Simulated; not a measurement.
A set of 12 reactions (ligand exchange), with CCSD(T)/CBS values in kJ/mol:

```csv
reaction,ΔE
`N[Si@H](F)S[Si@@H](N)O` + CH₃NH₂ → `CN[SiH](N)F` + `N[SiH](O)S`,6.8
`[OH][Nb](=[S])([Cl])[Cl]` + NH₃ → `[NH2][Nb](=[S])([Cl])[Cl]` + H₂O,32.3
`C[O][Zn][NH2]` + HBr → `[NH2][Zn][Br]` + CH₃OH,-123.3
`O[Si](O)(F)Cl` + `N[SiH2]F` → `O[Si](O)(F)N[SiH2]F` + HCl,19.5
`C[N](C)[In]([SH])[Cl]` + H₂S → `[SH][In]([SH])[Cl]` + `CNC`,-74.3
`[CH3][SnH2][CH2][SiH3]` + H₂Se → `[CH3][SnH2][SeH]` + `C[SiH3]`,-92.4
`C=C([SiH3])BN` + `PS` → `NBPS` + `C=C[SiH3]`,13.7
`CC[O][Zr]([F])([O]CC)[O]CC` + HCl → `CC[O][Zr]([Cl])([O]CC)[O]CC` + H–F,-0.4
`[NH2][In]([OH])[SH]` + NH₃ → `[NH2][In]([NH2])[SH]` + H₂O,19.8
`OB[SiH]1C[SiH2]1` + `[NH2][AlH2]` → `OB[NH][AlH2]` + `C1[SiH2][SiH2]1`,-109.1
`O=C([SiH3])[SeH]` + `[OH][GeH2][OH]` → `[OH][GeH2][O][SiH3]` + `O=C[SeH]`,-111.3
`O[SiH]1[SiH2]S1` + HCl → `Cl[SiH]1[SiH2]S1` + H₂O,-2.2
```

Computed with an electronic-structure code on PBE0-D4/def2-TZVP structures; ΔE is electronic, products minus reactants. CBS: MP2 limit from def2 TZ/QZ plus the TZ coupled-cluster correction, frozen cores. This one scheme is used for every species. DFT in def2-TZVPP. B3LYP here is the variant with VWN-RPA as its local correlation; programs differ in this. def2 core potentials past Kr. For Br, Ge, In, Nb, Se, Sn, Zr outer-core shells are correlated without core-valence functions, which leaves a few kJ/mol of doubt a bond. Scalar relativity is left out up to krypton. One conformer a species, not always the lowest.

**Question.** Give the mean, mean absolute and largest difference (level minus CCSD(T)/CBS, kJ/mol) for: PBE-D4, r2SCAN-D4, B3LYP-D4, ωB97X-V, PBE, r2SCAN, B3LYP, MP2/def2-TZVPP, SCS-MP2/def2-TZVPP, CCSD/def2-TZVPP, CCSD(T)/def2-TZVPP, HF/def2-QZVPP, SCS-MP2/def2-QZVPP, CCSD/CBS(def2). (An estimate is asked.)

**Answer.** The program gave:
```tsv
level	mean	mean absolute	largest
PBE-D4	5.5	8.5	17.7
r2SCAN-D4	2.9	5.8	-11.1
B3LYP-D4	1.8	4.1	8.5
ωB97X-V	1.9	4.2	12.5
PBE	5.0	9.3	17.0
r2SCAN	2.7	6.1	-12.8
B3LYP	1.0	7.2	-15.7
MP2/def2-TZVPP	0.3	2.9	8.3
SCS-MP2/def2-TZVPP	0.2	3.7	-9.7
CCSD/def2-TZVPP	-0.3	4.2	-8.6
CCSD(T)/def2-TZVPP	1.3	3.0	7.8
HF/def2-QZVPP	-8.8	14.9	-32.1
SCS-MP2/def2-QZVPP	-0.5	2.5	-8.3
CCSD/CBS(def2)	-1.6	2.3	-5.5
```

The largest T1 diagnostic in the set is 0.023, for `[NH2][Nb](=[S])([Cl])[Cl]` (customary mark 0.02).

CCSD(T)/CBS is a level of theory with its own doubt, and the functionals carry their triple-zeta basis error, so these figures describe this set and don't rank the functionals.

Wall-clock times of runs on species here (2 to 26 atoms): PBE-D4/def2-TZVPP single point (43 runs), 0.2 to 21 s each on 2 to 11 threads, plus one NVIDIA H100 GPU for 6 of the runs; r2SCAN-D4/def2-TZVPP single point (43 runs), 0.45 to 12 s each on 2 to 11 threads, plus one NVIDIA H100 GPU for 6 of the runs; MP2/def2-QZVPP single point (28 runs), 3.8 to 35 s each on 2 to 11 threads, plus one NVIDIA H100 GPU for 6 of the runs; PBE0-D4/def2-TZVP vibrational analysis (33 runs), 0.8 s to 4 min each on 2 to 4 threads. They ran on various AMD EPYC, Arm Neoverse and Intel Xeon processors (where recorded). Some hosts and some GPUs were shared, so the times are rough. The program was a development build.
